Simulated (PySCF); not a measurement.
## Electron correlation in Cr¹⁴⁺ (chromium, charge +14)

[Ne], closed-shell 1S. Calculation: PySCF 2.14, in an uncontracted even-tempered set (16 s from 2.4 bohr⁻², ratio 2.5; 10 p from 3.1 bohr⁻², ratio 2.5; 5 d from 18 bohr⁻², ratio 2.7; 5 f from 27 bohr⁻², ratio 2.7); no relativity, point nucleus. Frozen: nothing; 10 electrons correlated; the 13 highest virtual orbitals of each spin left out.

| level | correlation energy (mhartree) |
| --- | --- |
| CCSD | -363.99 |
| (T) | -0.41 |
| CCSD(T) | -364.40 |

Diagnostics: T1 = 0.00021, D1 = 0.0004, largest double amplitude 0.007.

Cost of the coupled-cluster step: 15 s of wall time on 1 thread of Neoverse-N1 (shared host), for 10 correlated electrons.
